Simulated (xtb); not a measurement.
xtb input (GFN2-xTB):

```bash
xtb mol.xyz --gfn 2 --ohess tight --chrg -1 --uhf 1
```
mol.xyz:
```
3

Al    -1.66078250    -0.05954979     0.05099518
O     -0.00750984    -0.01543696     0.03857408
Al     1.66089656    -0.00996197    -0.05219830
```

Output:

```
-----------------------------------------------------------
     |                   =====================                   |
     |                           x T B                           |
     |                   =====================                   |
     |                         S. Grimme                         |
     |          Mulliken Center for Theoretical Chemistry        |
     |                    University of Bonn                     |
      -----------------------------------------------------------

   xtb is free software: you can redistribute it and/or modify it under
   the terms of the GNU Lesser General Public License as published by
   the Free Software Foundation, either version 3 of the License, or
   (at your option) any later version.

   xtb is distributed in the hope that it will be useful,
   but WITHOUT ANY WARRANTY; without even the implied warranty of
   MERCHANTABILITY or FITNESS FOR A PARTICULAR PURPOSE.  See the
   GNU Lesser General Public License for more details.

   Cite this work as:
   * C. Bannwarth, E. Caldeweyher, S. Ehlert, A. Hansen, P. Pracht,
     J. Seibert, S. Spicher, S. Grimme, WIREs Comput. Mol. Sci., 2020, 11,
     e01493. DOI: 10.1002/wcms.1493

   for GFN2-xTB:
   * C. Bannwarth, S. Ehlert and S. Grimme., J. Chem. Theory Comput., 2019,
     15, 1652-1671. DOI: 10.1021/acs.jctc.8b01176
   for GFN1-xTB:
   * S. Grimme, C. Bannwarth, P. Shushkov, J. Chem. Theory Comput., 2017,
     13, 1989-2009. DOI: 10.1021/acs.jctc.7b00118
   for GFN0-xTB:
   * P. Pracht, E. Caldeweyher, S. Ehlert, S. Grimme, ChemRxiv, 2019, preprint.
     DOI: 10.26434/chemrxiv.8326202.v1
   for GFN-FF:
   * S. Spicher and S. Grimme, Angew. Chem. Int. Ed., 2020, 59, 15665-15673.
     DOI: 10.1002/anie.202004239

   for ALPB and GBSA implicit solvation:
   * S. Ehlert, M. Stahn, S. Spicher, S. Grimme, J. Chem. Theory Comput.,
     2021, 17, 4250-4261. DOI: 10.1021/acs.jctc.1c00471

   for ddCOSMO and CPCM-X implicit solvation:
   * M. Stahn, S. Ehlert, S. Grimme, J. Phys. Chem. A,
     2023, XX, XXXX-XXXX. DOI: 10.1021/acs.jpca.3c04382

   for DFT-D4:
   * E. Caldeweyher, C. Bannwarth and S. Grimme, J. Chem. Phys., 2017,
     147, 034112. DOI: 10.1063/1.4993215
   * E. Caldeweyher, S. Ehlert, A. Hansen, H. Neugebauer, S. Spicher,
     C. Bannwarth and S. Grimme, J. Chem. Phys., 2019, 150, 154122.
     DOI: 10.1063/1.5090222
   * E. Caldeweyher, J.-M. Mewes, S. Ehlert and S. Grimme, Phys. Chem. Chem. Phys.
     2020, 22, 8499-8512. DOI: 10.1039/D0CP00502A

   for sTDA-xTB:
   * S. Grimme and C. Bannwarth, J. Chem. Phys., 2016, 145, 054103.
     DOI: 10.1063/1.4959605

   in the mass-spec context:
   * V. Asgeirsson, C. Bauer and S. Grimme, Chem. Sci., 2017, 8, 4879.
[...]
   full:        0.005       0.053      -0.024       0.149
molecular quadrupole (traceless):
                xx          xy          yy          xz          yz          zz
 q only:       -5.271      -0.119       2.637       0.246       0.006       2.634
  q+dip:       -6.788      -0.152       3.396       0.317       0.007       3.392
   full:       -7.412      -0.166       3.708       0.346       0.007       3.703

           -------------------------------------------------
          |                Geometry Summary                 |
           -------------------------------------------------

      molecular mass/u    :       69.9624820
   center of mass at/Å    :       -0.0024904      -0.0283358       0.0124194
  moments of inertia/u·Å² :        0.2077935E-05   0.1615462E+03   0.1615462E+03
rotational constants/cm⁻¹ :        0.8112685E+07   0.1043518E+00   0.1043518E+00

 * 2 selected distances

     #   Z          #   Z                                           value/Å
     1  13 Al       2   8 O                                       1.7304460 (max)
     2   8 O        3  13 Al                                      1.7299837 (min)

 * 1 distinct bonds (by element types)

   Z      Z             #   av. dist./Å        max./Å        min./Å
   8 O   13 Al          2     1.7302149     1.7304460     1.7299837

           -------------------------------------------------
          |               Frequency Printout                |
           -------------------------------------------------
 vibrational frequencies (cm⁻¹)
eigval :        0.00     0.00     0.00     0.00     0.00   200.24
eigval :      200.24   449.12   669.05
 reduced masses (amu)
   1: 25.89   2: 24.47   3: 24.47   4: 25.56   5: 26.97   6: 18.51   7: 18.51   8: 26.98
   9: 18.51
 IR intensities (km·mol⁻¹)
   1:  5.95   2: 13.95   3: 13.92   4:  7.71   5:  0.04   6:  2.50   7:  2.51   8:  0.00
   9: 88.52
 Raman intensities (Ä⁴*amu⁻¹)
   1:  0.00   2:  0.00   3:  0.00   4:  0.00   5:  0.00   6:  0.00   7:  0.00   8:  0.00
   9:  0.00
 output can be read by thermo (or use thermo option).
 writing <g98.out> molden fake output.
 recommended (thermochemical) frequency scaling factor: 1.0
           -------------------------------------------------
          |             Thermodynamic Functions             |
           -------------------------------------------------

din symmetry found (for desy threshold:  0.10E+00) used in thermo

          ...................................................
          :                      SETUP                      :
          :.................................................:
          :  # frequencies                           4      :
          :  # imaginary freq.                       0      :
          :  linear?                              true      :
          :  only rotor calc.                    false      :
          :  symmetry                              din      :
          :  rotational number                       2      :
          :  scaling factor                  1.0000000      :
          :  rotor cutoff                   50.0000000 cm⁻¹ :
          :  imag. cutoff                  -20.0000000 cm⁻¹ :
          :.................................................:

    mode    ω/cm⁻¹     T·S(HO)/kcal·mol⁻¹    T·S(FR)/kcal·mol⁻¹   T·S(vib)
   ------------------------------------------------------------------------
       1    200.24    -0.63533 ( 99.61%)    -0.64529 (  0.39%)    -0.63537
       2    200.24    -0.63532 ( 99.61%)    -0.64528 (  0.39%)    -0.63536
Note: The following floating-point exceptions are signalling: IEEE_DENORMAL
normal termination of xtb
   ------------------------------------------------------------------------

   temp. (K)  partition function   enthalpy   heat capacity  entropy
                                   cal/mol     cal/K/mol   cal/K/mol   J/K/mol
 298.15  VIB   3.06                  948.199      5.925      5.406
         ROT   993.                  592.502      1.987     15.701
         INT  0.304E+04             1540.701      7.912     21.106
         TR   0.566E+27             1481.254      4.968     38.636
         TOT                        3021.9544    12.8805    59.7420   249.9607

       T/K    H(0)-H(T)+PV         H(T)/Eh          T*S/Eh         G(T)/Eh
   ------------------------------------------------------------------------
    298.15    0.481579E-02    0.827553E-02    0.283854E-01   -0.201098E-01
   ------------------------------------------------------------------------

         :::::::::::::::::::::::::::::::::::::::::::::::::::::
         ::                  THERMODYNAMIC                  ::
         :::::::::::::::::::::::::::::::::::::::::::::::::::::
         :: total free energy          -6.323734877556 Eh   ::
         ::.................................................::
         :: total energy               -6.303625034690 Eh   ::
         :: zero point energy           0.003459734354 Eh   ::
         :: G(RRHO) w/o ZPVE           -0.023569577220 Eh   ::
         :: G(RRHO) contrib.           -0.020109842866 Eh   ::
         :::::::::::::::::::::::::::::::::::::::::::::::::::::

optimized geometry written to: xtbopt.xyz

           -------------------------------------------------
          | TOTAL ENERGY               -6.303625034690 Eh   |
          | TOTAL ENTHALPY             -6.295349509390 Eh   |
          | TOTAL FREE ENERGY          -6.323734877556 Eh   |
          | GRADIENT NORM               0.000113436976 Eh/α |
          | HOMO-LUMO GAP               0.000000938249 eV   |
           -------------------------------------------------

------------------------------------------------------------------------
------------------------------------------------------------------------
 total:
 SCF:
 ANC optimizer:
 analytical hessian:
```
